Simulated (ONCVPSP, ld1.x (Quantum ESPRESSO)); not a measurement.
**Hardness and transferability of assorted potentials**

Generated with ld1.x 7.5 (TM, RRKJ, ultrasoft, PAW), atompaw 4.2 or ONCVPSP 4.0.1. The cutoff is in Ry: for ld1.x and atompaw files where the sum of valence levels is converged to 10 mRy in a Bessel basis, for ONCV files where the hardest occupied wave has 1 mHa per electron of residual kinetic energy. The error is the largest all-electron minus pseudo excitation energy over each file’s own test configurations (ionisations up to +4, promotions, holes and added fractions of an electron), all of which were solved. The labels leave out finer settings (local radius, basis sizes, second energies), which also bear on the numbers. Spin-polarised tests are not counted. The rows are a selection from randomly drawn settings: files with unsolved tests, undetermined cutoffs or missed reference levels are left out.

A true bound ghost makes a file unfit for plane-wave use even where its test errors are small: the radial tests pick states by their node count and pass the ghost by.

| element | potential | cutoff (Ry) | largest error (meV) | bound ghosts |
| --- | --- | --- | --- | --- |
| O | ultrasoft, PBEsol, scalar-relativistic, rc 0.70/2.05 (sp), local smoothed, core correction no, reference 2s2 2p4 | 70 | +367 | none |
| Se | RRKJ, PBE, scalar-relativistic, rc 1.10/1.85/2.05 (spd), local s, core correction yes, reference 4s2 4p4 | 80 | -111 | p |
| Te | ultrasoft, PBE, scalar-relativistic, rc 2.00/1.95/0.95 (spd), local smoothed, core correction yes, reference 4d10 5s2 5p3 | 140 | -29 | s |
| At | ONCV, PBE, scalar-relativistic, rc 1.80/2.00/1.85/0.55 (spdf), local smoothed, core correction yes, reference 4f14 5d10 6s2 6p5, qcut 2.8/4.6/9/35.1, projectors 2/1/2/1 | 970 | -4.4 | s, p, d |
| Pu | ONCV, LDA (Perdew-Wang 92), scalar-relativistic, rc 2.65/2.90/2.95/1.55 (spdf), local smoothed, core correction yes, reference 5f6 6s2 6p6 7s1.75 7p0.25, qcut 4.4/4.8/3.3/11.7, projectors 2/2/2/2 | 99 | -17 | none |

Task: Fill in the row for Fe: ONCV, PBEsol, scalar-relativistic, rc 2.45/2.25/1.45 (spd), local smoothed, core correction yes, reference 3d6 4s1.75, qcut 2.7/2.9/9.2, projectors 3/2/1.

Result: cutoff 77 Ry, largest error -386 meV, bound ghosts: none.

Cost: 6 timed runs behind this took 1.9 to 6 s of wall time each (median 3.4 s), on one thread (processor not recorded).
